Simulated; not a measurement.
Calculated with an electronic-structure code (gas phase, PBE0-D4/def2-TZVP geometries, no zero-point term in ΔE). CCSD(T)/CBS adds triple-zeta CCSD(T) − MP2 to the extrapolated MP2 energy (def2 sets, frozen cores). DFT in def2-TZVPP. Elements past krypton have def2 core potentials. For Sn, W outer-core shells are correlated without core-valence functions, which leaves a few kJ/mol of doubt a bond. One conformer a species, not always the lowest.

`C[O][W]([F])(=[S])=[S]` + `N[CH2][SnH3]` → `CN[CH2][SnH3]` + `[OH][W]([F])(=[S])=[S]`  (substitution at a C–O bond)

(1) Is it downhill or uphill in electronic energy at CCSD(T)/CBS, and by how much? (Estimate.)

(2) What do these levels give: r2SCAN-D4, PBE0, HF/def2-QZVPP, HF/CBS(def2), MP2/CBS(def2), CCSD/CBS(def2)? (Best estimate.)

Largest T1 diagnostic among the species: 0.022, so the coupled-cluster value is less sure than usual.

Answers

(1) The program gave: Downhill: ΔE = -15.1 kJ/mol.

(2) The calculation gave: r2SCAN-D4 -12.9, PBE0 -14.8, HF/def2-QZVPP -6.6, HF/CBS(def2) -6.6, MP2/CBS(def2) -15.5, CCSD/CBS(def2) -15.8 kJ/mol.

In def2-TZVPP, CCSD(T) changes the Hartree–Fock value by −6.0 kJ/mol (the triples alone add +0.7 kJ/mol) and MP2 changes it by −6.4 kJ/mol.

Wall times of runs on species here (6 to 13 atoms): PBE0-D4/def2-TZVPP single point (4 runs), 2.7 to 3.4 s each; CCSD(T)/def2-TZVPP single point (4 runs), 1.8 to 5.9 min each. They ran on 2 to 8 threads of Arm Neoverse V1 or Arm Neoverse V2. The hosts were shared, so the times are rough. The program was a development build.
